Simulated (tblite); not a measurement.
Compound: C5H13OP.
Numbering: `[CH3:1][CH2:2][P:3]([CH3:4])[CH2:5][O:6][CH3:7]` (hydrogens: H8, H9, H10 on C1; H11, H12 on C2; H13, H14, H15 on C4; H16, H17 on C5; H18, H19, H20 on C7)

Geometry (GFN2-xTB, Å), atoms numbered from 1 in this order:
```
atom  x, y, z in Å
C1     2.795   -0.246   -0.756
C2     1.355    0.249   -0.715
P3     0.745    0.484    1.031
C4     0.391   -1.281    1.458
C5    -0.999    0.994    0.595
O6    -1.572    0.081   -0.304
C7    -2.890    0.411   -0.654
H8     2.885   -1.223   -0.285
H9     3.451    0.446   -0.230
H10    3.138   -0.331   -1.786
H11    0.688   -0.442   -1.235
H12    1.291    1.224   -1.206
H13   -0.141   -1.314    2.407
H14    1.333   -1.814    1.574
H15   -0.210   -1.746    0.679
H16   -1.587    1.052    1.525
H17   -0.967    2.007    0.162
H18   -3.232   -0.357   -1.346
H19   -3.542    0.427    0.228
H20   -2.938    1.393   -1.143
```

Calculated harmonic vibrations of the isolated species, GFN2-xTB (tblite), most abundant isotopes, no scaling. The method is semi-empirical: single wavenumbers can be off by several per cent or more. One conformer, not necessarily the lowest.

Harmonic wavenumbers (cm⁻¹): 61.4, 72.9, 92.0, 142.6, 168.5, 193.1, 210.2, 230.1, 252.7, 302.2, 322.2, 415.4, 670.1, 722.1, 739.0, 763.4, 817.7, 881.9, 898.6, 990.4, 1008.2, 1017.6, 1075.6, 1101.5, 1135.1, 1159.6, 1199.2, 1220.8, 1256.3, 1282.2, 1305.2, 1407.9, 1409.1, 1434.5, 1447.0, 1453.0, 1464.9, 1468.5, 1491.9, 1499.3, 1502.7, 2819.1, 2856.2, 2890.5, 2914.4, 2947.1, 2959.7, 3009.0, 3010.6, 3014.4, 3018.9, 3020.4, 3025.3, 3033.0.

A = 3355, B = 1225, C = 1094 MHz; mass 120.070 u (most abundant isotopes); point group C1, symmetry number 1.

Task: Zero-point energy?

Result: Half the sum of the wavenumbers: 37403 cm⁻¹ = 447.44 kJ/mol.

Task: What is S at 500 K and 1 bar for an ideal gas of classical rigid rotors and harmonic oscillators?

Result: Translation 179.32, rotation 126.36, vibration 214.67: S = 520.4 J/(mol K).

Task: And Cp and H(500 K) − H(0)?

Result: Cp = 236.04 J/(mol K), of which vibrations give 202.78 (their classical limit is 54 R = 449.0); H(500 K) − H(0) = 70.54 kJ/mol without the zero-point energy, 53.92 from vibrations.

Task: How do the functions run with temperature in this model?

Result: 
```tsv
T (K)	S (J/(mol K))	Cp (J/(mol K))	H − H(0) (kJ/mol)	G − H(0) (kJ/mol)	ln q(vib)
150	329.7	107.2	10.61	-38.84	3.20
250	392.4	141.9	23.04	-75.07	6.12
298.15	419.0	160.3	30.31	-94.61	7.47
400	471.7	200.3	48.69	-140.00	10.22
600	566.2	266.7	95.72	-243.98	15.41
900	688.2	334.5	186.67	-432.68	22.71
```

q(vib) and H(0) count from the zero-point level.

Task: What must be added to the electronic energy to get the Gibbs energy at 500 K and 1 bar?

Result: ZPE + [H(500 K) − H(0)] − T·S = 447.44 + 70.54 − 260.18 = 257.80 kJ/mol.

Task: Which modes carry the vibrational entropy at 500 K?

Result: 61.4 cm⁻¹: 22.74; 72.9 cm⁻¹: 21.31; 92.0 cm⁻¹: 19.39; 142.6 cm⁻¹: 15.78; 168.5 cm⁻¹: 14.41; 193.1 cm⁻¹: 13.31 J/(mol K); the other 48 give 107.73 together.

Task: Blend soft modes into free rotors: weight 1/[1 + (100 cm⁻¹/ν̃)⁴] for the oscillator and the rest for a rotor with moment μB/(μ + B), μ = h/(8π²ν), B = 10⁻⁴⁴ kg m². What vibrational entropy results?

Result: 200.23 J/(mol K) in place of 214.67, which changes −T·S at 500 K by +7.22 kJ/mol.

Hindered rotation and anharmonicity are outside this model. Other conformers, if any are populated, would add a mixing term that is left out. The structure is chiral; the term R ln 2 for an equal mix with its mirror image is left out.
